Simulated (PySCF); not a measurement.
Heteroatom series: benzo-fused heterole. All species are isolated molecules in the gas phase. Strings in code marks are SMILES.

The vertical ionisation energy (Delta-SCF) from two functionals at the same geometries (PBE0-D3(BJ)/def2-SVP), both in PySCF: PBE-D3(BJ)/def2-TZVP and PBE0-D3(BJ)/def2-TZVP. Delta-SCF ions had no search for a lower state. 

```json
[
 {"species": "E = O (`c1ccc2occc2c1`)", "PBE-D3(BJ)/def2-TZVP (eV)": "8.17", "PBE0-D3(BJ)/def2-TZVP (eV)": "8.25"},
 {"species": "E = [SiH2] (`C1=Cc2ccccc2[SiH2]1`)", "PBE-D3(BJ)/def2-TZVP (eV)": "8.20", "PBE0-D3(BJ)/def2-TZVP (eV)": "8.25"},
 {"species": "E = [GaH] (`[CH]1=Cc2cccc[c]2[GaH]1`)", "PBE-D3(BJ)/def2-TZVP (eV)": "8.05", "PBE0-D3(BJ)/def2-TZVP (eV)": "8.08"},
 {"species": "E = C(C)(C) (`CC1(C)C=Cc2ccccc21`)", "PBE-D3(BJ)/def2-TZVP (eV)": "7.82", "PBE0-D3(BJ)/def2-TZVP (eV)": "7.87"}
]
```

Over these rows, drawn at random from the members with no instability flagged (it was tested for open shells, ions and some series alone), PBE minus PBE0-D3(BJ): mean -0.05 eV, from -0.09 eV to -0.03 eV.
